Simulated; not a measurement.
`[SiH3][AlH][CH2]CCl` + `FB[SiH2]S` → `FB(CCl)[SiH2]S` + `[CH3][AlH][SiH3]`  (formal exchange of groups at a C–C bond)

Calculated with an electronic-structure code (gas phase, PBE0-D4/def2-TZVP geometries, no zero-point term in ΔE). CBS: MP2 limit from def2 TZ/QZ plus the TZ coupled-cluster correction, frozen cores. Functionals use def2-TZVPP. B3LYP here is the variant with VWN-RPA as its local correlation; programs differ in this. One conformer a species, not always the lowest.

```
             level  ΔE (kJ/mol)  difference from CCSD(T)/CBS
         r2SCAN-D4        -60.9                         -5.3
           PBE0-D4        -58.8                         -3.2
          B3LYP-D4        -57.2                         -1.6
           ωB97X-V        -56.1                         -0.5
           ωB97M-V        -60.1                         -4.5
               PBE        -56.3                         -0.7
              PBE0        -56.3                         -0.7
     HF/def2-TZVPP        -45.4                         10.2
    MP2/def2-TZVPP        -57.0                         -1.4
SCS-MP2/def2-TZVPP        -52.6                          3.0
   CCSD/def2-TZVPP        -54.5                          1.1
CCSD(T)/def2-TZVPP        -56.3                         -0.7
SCS-MP2/def2-QZVPP        -51.8                          3.8
      HF/CBS(def2)        -44.2                         11.4
     MP2/CBS(def2)        -56.3                         -0.7
    CCSD/CBS(def2)        -53.8                          1.8
       CCSD(T)/CBS        -55.6                            0
```

Largest T1 diagnostic among the species: 0.014.

The D4 term adds −4.6 kJ/mol with B3LYP and −2.5 kJ/mol with PBE0; it sums over pairs of atoms, weighted by their polarisabilities, and B3LYP, whose exchange is more repulsive, gets the larger term. In def2-TZVPP, CCSD(T) changes the Hartree–Fock value by −10.9 kJ/mol (the triples alone add −1.7 kJ/mol) and MP2 changes it by −11.7 kJ/mol.

CCSD(T)/CBS has its own doubt, a few kJ/mol and more with outer-core shells, so smaller differences from it don't rank the levels.

Wall-clock times of runs on species here (8 to 13 atoms): PBE0-D4/def2-TZVPP single point (4 runs), 3.1 to 4.9 s each on 2 to 4 threads; r2SCAN-D4/def2-TZVPP single point (4 runs), 5 to 7 s each on 2 to 4 threads; B97M-V/def2-TZVPP single point (2 runs), 11 to 14 s each on 2 threads; wB97M-V/def2-TZVPP single point (4 runs), 13 to 18 s each on 2 to 4 threads; PBE0-D4/def2-TZVP relaxation (4 runs), 13 to 53 s each on 2 to 4 threads; CCSD(T)/def2-TZVPP single point (4 runs), 51 s to 4.8 min each on 2 to 4 threads. They ran on Arm Neoverse V1 or Arm Neoverse V2 (where recorded). Some hosts were shared, so the times are rough. The program was a development build.
